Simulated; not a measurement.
He, 2 electrons, occupied as [He]. Method: scalar-relativistic Kohn-Sham, AM05, spin-polarised, spherical densities, point nucleus; computed with a radial shooting solver on a logarithmic mesh with Libxc functionals.

Radial electron density D(r) = 4 pi r^2 rho(r):

r (bohr)  D(r) (e/bohr)
0.0475          0.08352
0.05145         0.09648
0.05574          0.1113
0.06038          0.1282
0.06541          0.1475
0.07085          0.1694
0.07676          0.1942
0.08315          0.2222
0.09007          0.2537
0.09758          0.2891
0.1057           0.3285
0.1145           0.3724
0.124            0.4209
0.1344           0.4744
0.1456           0.5328
0.1577           0.5964
0.1708           0.6650
0.1851           0.7384
0.2005           0.8164
0.2172           0.8984
0.2352           0.9836
0.2548            1.071
0.2761            1.160
0.2991            1.248
0.324             1.333
0.3509            1.415
0.3802            1.490
0.4118            1.556
0.4461            1.612
0.4833            1.654
0.5236            1.680
0.5672            1.690
0.6144            1.680
0.6656            1.652
0.721             1.603
0.781             1.536
0.8461            1.451
0.9166            1.350
0.9929            1.236
1.076             1.113
1.165            0.9842
1.262            0.8536
1.367            0.7253
1.481            0.6029
1.605            0.4896
1.738            0.3877
1.883            0.2990
2.04             0.2240
2.21             0.1628
2.394            0.1145
2.593           0.07775
2.809           0.05083
3.043           0.03190
3.297           0.01917
3.571           0.01098
3.869          0.005980

D(r) has 1 maximum, at r = 0.567 bohr.

Cost: the calculation behind this took 0.05 s on one thread of Arm Neoverse V2. The host was shared with other jobs.
